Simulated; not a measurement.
The numbers below are computed, except where a source is named.
Initial-state core-level shifts of the americium ion Am+ when its valence configuration changes from [Rn] 5f7 7s1. Level of theory: Dirac Kohn-Sham, PBE, spin-unpolarised, spherical densities, point nucleus; open shells fill j = l - 1/2 first (a radial shooting solver on a logarithmic mesh with Libxc functionals). Shifts are changes of the shell-averaged eigenvalues in eV (positive: less bound).

| valence | 3s | 3p | 4p | 5p |
|---|---|---|---|---|
| 5f7.5 7s0.5 | +2.554 | +2.553 | +2.553 | +2.538 |
| 5f7 7p1 | -1.017 | -1.017 | -1.021 | -1.025 |
| 5f6.5 7s0.5 7p1 | -3.938 | -3.937 | -3.933 | -3.896 |
| 5f5 6d2 7s1 | -10.058 | -10.052 | -9.958 | -9.596 |
| 5f6 7s2 | -6.124 | -6.122 | -6.098 | -5.995 |
| 5f8 | +4.649 | +4.648 | +4.654 | +4.642 |
| 5f7 7s0.5 7p0.5 | -0.513 | -0.513 | -0.514 | -0.516 |
| 5f6.5 7s1 7p0.5 | -3.431 | -3.430 | -3.425 | -3.387 |
| 5f5.5 7s1.5 7p1 | -10.720 | -10.716 | -10.656 | -10.435 |

Timing: 10 timed runs behind this needed 0.3 to 0.34 s of wall time each (median 0.33 s), on one thread (processor not recorded).
